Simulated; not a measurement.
Reaction (substitution at a C–C bond): `CCC(Cl)Cl` + `BNB` → `BN(B)CC` + `ClCCl`

Computed with an electronic-structure code on PBE0-D4/def2-TZVP structures; ΔE is electronic, products minus reactants. CCSD(T)/CBS adds triple-zeta CCSD(T) − MP2 to the extrapolated MP2 energy (def2 sets, frozen cores). This one scheme is used for every species. Functionals use def2-TZVPP. One conformer a species, not always the lowest.

Problem. Is it downhill or uphill in electronic energy at CCSD(T)/CBS, and by how much? (An estimate is asked.)

Solution. The program gave: Uphill: ΔE = +10.7 kcal/mol.

Problem. What do these levels give: PBE-D4, revPBE-D4, BLYP-D4, B2PLYP, revPBE, r2SCANh, MP2/def2-SVP, HF/def2-TZVPP, CCSD/def2-TZVPP, CCSD(T)/def2-TZVPP, HF/def2-QZVPP, CCSD/CBS(def2)? (An estimate is asked.)

Solution. Computed: PBE-D4 10.0, revPBE-D4 9.7, BLYP-D4 9.6, B2PLYP 10.2, revPBE 9.3, r2SCANh 10.9, MP2/def2-SVP 13.3, HF/def2-TZVPP 9.7, CCSD/def2-TZVPP 10.2, CCSD(T)/def2-TZVPP 10.4, HF/def2-QZVPP 9.5, CCSD/CBS(def2) 10.6 kcal/mol.

Problem. What do rigid-rotor, harmonic-oscillator terms from PBE0-D4/def2-TZVP frequencies (298.15 K, 1 bar) make of the CCSD(T)/CBS value? (Best estimate.)

Solution. The program gave: ΔZPE = -0.1 kcal/mol, ΔH = +10.6 kcal/mol, ΔS = 7 J/(mol·K), ΔG = +10.0 kcal/mol.

Largest T1 diagnostic among the species: 0.011.

Leaving LDA and LC-ωPBE aside and taking each functional with its dispersion term where it has one, the values, not all of them listed here, spread over 1.9 kcal/mol, from BLYP-D4 to B97M-V. LDA lies +0.8 kcal/mol from PBE without D4. From BLYP to BHLYP (50 % exact exchange), in def2-TZVPP and without D4, ΔE moves by +0.9 kcal/mol. At CCSD(T), def2-SVP lies +1.5 kcal/mol from the extrapolated value and def2-TZVPP −0.3 kcal/mol.

Wall-clock times of runs on species here (5 to 14 atoms): revPBE-D4/def2-TZVPP single point (4 runs), 0.7 to 2.1 s each on 2 to 4 threads; LC-wPBE/def2-TZVPP single point (2 runs), 1.4 to 2.7 s each on 4 threads; PBE0-D4/def2-TZVP relaxation (4 runs), 5 to 20 s each on 2 to 4 threads; PBE0-D4/def2-TZVP vibrational analysis (4 runs), 12 s to 2.7 min each on 2 to 4 threads. They ran on various AMD EPYC and Arm Neoverse processors (where recorded). Some hosts were shared, so the times are rough. The program was a development build.
